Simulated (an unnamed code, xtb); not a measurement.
One start, two levels: B4Si2, start arrangement: chair, atoms in the order Si-B-B-B-Si-B.

```xyz
6

Si     0.0054     1.4816    -0.9550
B     -1.5692     0.6914    -0.4085
B     -1.2838    -0.1738     1.1954
B     -0.0054    -1.4816     0.9550
Si     1.5692    -0.6914     0.4085
B      1.2838     0.1738    -1.1954
```
Charge 0, spin multiplicity 1.

With GFN2-xTB as run in xtb the first stationary point (minimum) lies 60.3 kcal/mol below the start; the atoms rearrange to a network that is planar, 8 bonds (2 B with 2 neighbours, 2 B with 3 neighbours, 2 Si with 3 neighbours); point group C2v.

Problem. What does B3LYP (VWN5)-D3(BJ)/def2-TZVP, restricted as run in the unnamed code give from the same start?

Solution. A different structure: the first stationary point (minimum) lies 134.5 kcal/mol below the start; the atoms rearrange to a network that is planar, 9 bonds (3 B with 3 neighbours, 1 B with 5 neighbours, 2 Si with 2 neighbours); point group C2v.
Bond lengths (Å): Si1–B2 1.942, Si1–B6 2.077, B2–B3 1.547, B2–B6 1.727, B3–B4 1.547, B3–B6 1.705, B4–Si5 1.942, B4–B6 1.727, Si5–B6 2.077; angles (°): B2–Si1–B6 50.8, Si1–B2–B3 131.1, Si1–B2–B6 68.7, B3–B2–B6 62.5, B2–B3–B4 127.9, B2–B3–B6 63.9, B4–B3–B6 63.9, B3–B4–Si5 131.1, B3–B4–B6 62.5, Si5–B4–B6 68.7, B4–Si5–B6 50.8, Si1–B6–B2 60.6, Si1–B6–B3 114.2, Si1–B6–B4 167.7 (the first ones only). The multiplicity was held at 1; other spin states were not compared, and one may lie lower.
B3LYP (VWN5)-D3(BJ): Another start of this set ends 0.90 kcal/mol lower at this level (planar, 9 bonds (2 B with 3 neighbours, 2 B with 4 neighbours, 2 Si with 2 neighbours); C2h). Bonds are judged by distance (1.2 times the sum of covalent radii, 1.32 for bridging hydrogen, 1.5 where pieces are held stiffly; atoms across a flat four-ring of two O, N, S or halogen bridges, and doubly bridged s-block atoms, are not joined).
